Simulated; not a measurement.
Results of a calculation; reference values are marked as such.
Removal energies from the thorium ion Th2+, [Rn] 5f(5/2: 1, 7/2: 0) 7s1, by Delta-SCF beside the eigenvalue of the level emptied. Code: a radial shooting solver on a logarithmic mesh with Libxc functionals. Model: Dirac Kohn-Sham, relativistic LDA (MacDonald-Vosko exchange, VWN5 correlation), spin-unpolarised, spherical densities, finite nucleus; Fermi nuclear charge, rms radius of each element as measured or else 0.836 A^(1/3) + 0.57 fm. Sub-shells are occupied by j as written (lower j first in brackets).

| removed from | final configuration | Delta-SCF (eV) | -eigenvalue (eV) |
|---|---|---|---|
| 7s1/2 | [Rn] 5f(5/2: 1, 7/2: 0) | 18.156 | 15.292 |
| 5f5/2 | [Rn] 7s1 | 21.827 | 15.657 |
| 6p3/2 | [Hg] 5f(5/2: 1, 7/2: 0) 6p(1/2: 2, 3/2: 3) 7s1 | 38.666 | 33.450 |
| 6p1/2 | [Hg] 5f(5/2: 1, 7/2: 0) 6p(1/2: 1, 3/2: 4) 7s1 | 46.760 | 41.070 |

Timing: 5 timed runs behind this took 0.14 to 0.22 s of wall time each (median 0.15 s), on one thread (processor not recorded).
